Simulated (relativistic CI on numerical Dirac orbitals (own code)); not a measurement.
Computed by Dirac-Coulomb-Breit CI, orbitals from a KLI potential per configuration, model QED, unscaled Slater integrals (own radial code, finite nucleus).

The strongest absorption lines from the ground level of an ion, among the configurations computed and to levels below about 4250 eV (vacuum wavelength in nm, gf): 0.30472 (0.12), 0.30560 (0.86), 0.30572 (0.63), 0.30629 (0.43), 0.30663 (0.09), 1.3615 (1.9), 1.4255 (1.3), 1.4733 (0.12).

Question: Which ion is it?
A. Hs LXXXIV
B. Th LXVI
C. Cm LXXII
D. No LXXVIII

Answer: D. No LXXVIII has 25 electrons and the ground level 3s²3p⁶3d⁷ ⁴F9/2; the strongest line goes to 3s²3p⁵3d⁸ ²F°7/2. The pattern of lines fixes the number of electrons, and along that sequence the line energies rise steadily with the charge (about as its square where n changes within one kind of shell, about linearly where n is kept but much faster in heavy ions where fine structure, which grows about as Z⁴, sets the gap, and irregularly where shells cross), which fixes Z. Configurations outside the model, such as inner-shell arrays, can give stronger lines. At this charge energies of transitions that change n are usually good to better than 1 %, and those within a shell (Δn = 0) to a few per cent.

LS names give the leading component of a level, which can be under half, so a name can repeat, a term be missing and a line seem to break the LS rules.

Run time: the calculation behind this needed 1.8 s (wall time) on one thread (processor not recorded).
